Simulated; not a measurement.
Results of a calculation; reference values are marked as such.
Species: S12+. Configuration: 1s1.5 2s2 3d0.5 (fractional occupations, a model configuration).

Level of theory: Dirac Kohn-Sham, PBE, spin-unpolarised, spherical densities, finite nucleus; open shells fill j = l - 1/2 first; Fermi nuclear charge, rms radius 3.2611 fm (a radial shooting solver on a logarithmic mesh with Libxc functionals).

Energy parts (eV):
total: -6687.578
kinetic: 6731.747
electron-nucleus: -13898.484
Hartree: 751.601
exchange-correlation: -272.442

Orbitals (lengths in bohr, moments of r in powers of bohr):
1s1/2: occ. 1.5; eigenvalue (eV) -3060.749; <1/r> 15.87
2s1/2: occ. 2; eigenvalue (eV) -648.6511; <1/r> 3.683
3d3/2: occ. 0.5; eigenvalue (eV) -243.9104; <1/r> 1.489
3d5/2: occ. 0; eigenvalue (eV) -243.7566; <1/r> 1.487

The highest occupied level is 3d3/2 at -243.91 eV. The density falls to 0.001 e/bohr^3 at r = 1.62 bohr. Summed over all electrons, <r^2> = 0.7587 bohr^2, which gives a Langevin (diamagnetic) susceptibility term of -0.601 x 10^-6 cm^3/mol.

Timing: the run behind this took 0.02 s of wall time on one thread (processor not recorded).
